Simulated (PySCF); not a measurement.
PySCF 2.14 calculation with geometry: GFN2-xTB and shieldings: GIAO PBE0/pcSseg-1; no solvent model, no relativistic terms, one computed conformer, averaged over atoms made equivalent by symmetry, fast rotation or ring inversion.

References, each an isolated molecule treated in the same way: $^{1}$H (31.72 ppm) and $^{13}$C (186.93 ppm) vs TMS. Shifts are as computed. Against solution values, carbons near 30 ppm lie about +3 ppm off and those near 130 ppm about +5 ppm. Of 1211 compounds with measured shifts, 218 miss one by over three times the rms of a fit or turn the order of signals round; such compounds aren't used in these exercises.

Task: Order these molecules by the shift of their most deshielded carbon, lowest δ first.
A. CC(C)(C)n1nncc1[SiH3]
B. CCc1oc2ccccc2p1
C. C=Cc1ccc(C(C)=O)pc1

Result: A (150.8 ppm, aromatic CH next to a ring nitrogen), C (200.0 ppm, ketone carbonyl carbon), B (220.0 ppm, substituted aromatic carbon next to the ring oxygen).

Task: Order these molecules by the shift of their most shielded carbon, lowest δ first.
A. CCc1oc2ccccc2p1
B. C=Cc1ccc(C(C)=O)pc1
C. Cc1nn([SiH](C)C)nc1C

Result: C (-0.8 ppm, methyl carbon bonded to Si), A (13.5 ppm, methyl carbon), B (31.0 ppm, methyl carbon α to a carbonyl).

Task: How many $^{13}$C and $^{1}$H signals does each give (equivalence by symmetry and fast rotation, but not about amide C–N or C=N bonds)? `CC(C)(C)n1nncc1[SiH3]`, `CCc1oc2ccccc2p1`, `C=Cc1ccc(C(C)=O)pc1`, `Cc1nn([SiH](C)C)nc1C`

Result: CC(C)(C)n1nncc1[SiH3]: 4 C, 3 H; CCc1oc2ccccc2p1: 9 C, 6 H; C=Cc1ccc(C(C)=O)pc1: 9 C, 7 H; Cc1nn([SiH](C)C)nc1C: 3 C, 3 H.

Timing: 4 timed runs behind this (PBE0/pcSseg-1 NMR shielding; inputs of 20 to 23 atoms) took 51 s to 4 min of wall time each, on one thread of Arm Neoverse V1 or Intel Xeon Platinum 8259CL (where recorded). Some hosts were shared with other jobs, which can slow a run.
